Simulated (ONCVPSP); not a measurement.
**What the settings do to the ONCV potential of U**

Base potential:

ONCVPSP 4.0.1 input, shortened (lines: element, Z, core and valence counts, functional; n l f; lmax; l rc ep ncon nbas qcut; lloc lpopt rc5 dvloc0; l nproj debl; icmod fcfact rcfact), PBEsol, scalar-relativistic:

```
  U 92.00   13    5  -116133      upf
    1    0    2.00
    2    0    2.00
    2    1    6.00
    3    0    2.00
    3    1    6.00
    3    2   10.00
    4    0    2.00
    4    1    6.00
    4    2   10.00
    4    3   14.00
    5    0    2.00
    5    1    6.00
    5    2   10.00
    5    3    3.00
    6    0    2.00
    6    1    6.00
    6    2    1.00
    7    0    1.00
    3
    0    2.30    0.00    4    7    4.80
    1    2.45    0.00    4    9    4.50
    2    4.00    0.00    4    8    3.80
    3    1.50    0.00    4    9   12.70
    4    2    1.20    0.00
    0    2    0.80
    1    3    3.40
    2    1    2.90
    3    2    2.60
    3    4.50    1.65
```

Cutoffs, loose and tight: the cutoffs (Ha) at which the residual kinetic energy of the hardest occupied pseudo-wave falls to 1 and 0.1 mHa per electron. They do not see the model core or the augmentation charge, which bear on the density cutoff. Test errors are all-electron minus pseudo excitation energies from the reference, over the configurations 5f3 6s2 6p6 6d1 7s2; 5f3 6s2 6p6 6d1 7s0; 5f3 6s2 6p6 6d0 7s0; 5f3 6s2 6p6 6d0 7s2. A dash means not determined; rows that change the core or the reference have their own tests.

```json
{"change": "base", "outcome": "generated", "cutoff, loose": "52 Ha", "cutoff, tight": "61 Ha", "bound ghosts": "none", "GHOST(+) flags above zero": "s, p", "largest test error (meV)": "-39"}
{"change": "s: nbas 9", "outcome": "generated", "cutoff, loose": "52 Ha", "cutoff, tight": "61 Ha", "bound ghosts": "none", "GHOST(+) flags above zero": "s, p", "largest test error (meV)": "-39"}
```

Problem. What comes out with this change to the base: f: rc 1.44?

Solution. outcome: generated; cutoff, loose: 54 Ha; cutoff, tight: 62 Ha; bound ghosts: none; GHOST(+) flags above zero: s, p; largest test error (meV): -39.

Problem. What comes out with this change to the base: d: rc 2.88?

Solution. outcome: generated; cutoff, loose: 52 Ha; cutoff, tight: 61 Ha; bound ghosts: none; GHOST(+) flags above zero: s, p; largest test error (meV): -51.

Cost: 4 timed runs behind this took 6.1 to 6.2 s of wall time each, on one thread (processor not recorded).
